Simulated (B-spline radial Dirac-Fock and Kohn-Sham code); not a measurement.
EELS cross sections of the No M3 edge

System: atomic nobelium, configuration 1s2 2s2 2p6 3s2 3p6 3d10 4s2 4p6 4d10 4f14 5s2 5p6 5d10 5f14 6s2 6p6 7s2. Level of theory: the first Born approximation with generalised oscillator strengths from a Dirac-Hartree-Slater potential (longitudinal and transverse terms; continuum final states only, so no white lines or fine structure); a radial finite-basis atomic code. The edge is taken at 5689.0 eV (orbital energy of the model).

Generalised oscillator strength df/dE of the whole subshell in 10⁻³ per eV, against momentum transfer:

| q (1/a₀) | 20 eV above | 40 eV above | 50 eV above | 80 eV above |
| --- | --- | --- | --- | --- |
| 0.0400 | 0.502 | 0.490 | 0.485 | 0.480 |
| 0.0527 | 0.502 | 0.490 | 0.485 | 0.480 |
| 0.0695 | 0.502 | 0.490 | 0.484 | 0.480 |
| 0.0916 | 0.502 | 0.490 | 0.484 | 0.480 |
| 0.121 | 0.502 | 0.490 | 0.484 | 0.480 |
| 0.159 | 0.502 | 0.490 | 0.485 | 0.480 |
| 0.210 | 0.502 | 0.490 | 0.485 | 0.480 |
| 0.277 | 0.502 | 0.490 | 0.485 | 0.480 |
| 0.365 | 0.502 | 0.490 | 0.485 | 0.481 |
| 0.481 | 0.502 | 0.491 | 0.485 | 0.481 |
| 0.634 | 0.502 | 0.491 | 0.485 | 0.481 |
| 0.836 | 0.502 | 0.491 | 0.485 | 0.481 |
| 1.10 | 0.502 | 0.492 | 0.486 | 0.482 |
| 1.45 | 0.502 | 0.492 | 0.487 | 0.483 |
| 1.91 | 0.502 | 0.494 | 0.489 | 0.485 |
| 2.52 | 0.503 | 0.496 | 0.492 | 0.488 |
| 3.33 | 0.503 | 0.500 | 0.496 | 0.493 |
| 4.39 | 0.502 | 0.506 | 0.504 | 0.501 |
| 5.78 | 0.500 | 0.514 | 0.513 | 0.512 |
| 7.62 | 0.490 | 0.519 | 0.522 | 0.523 |
| 10.0 | 0.463 | 0.509 | 0.516 | 0.521 |
| 13.2 | 0.398 | 0.454 | 0.464 | 0.472 |
| 17.5 | 0.279 | 0.328 | 0.337 | 0.346 |
| 23.0 | 0.140 | 0.166 | 0.171 | 0.176 |
| 30.3 | 0.0455 | 0.0543 | 0.0559 | 0.0579 |
| 40.0 | 0.00999 | 0.0118 | 0.0121 | 0.0125 |

As q goes to zero the values tend to the optical oscillator strength. At 80 eV above the edge the largest value on this grid is at q = 7.62 per a₀; a free electron at rest would take up the loss of 5769 eV at q = 20.6 per a₀, where the Bethe ridge forms once the loss is well above the edge energy.

Values without a named source are computed, but for edge energies of neutral atoms, which are taken from tables.
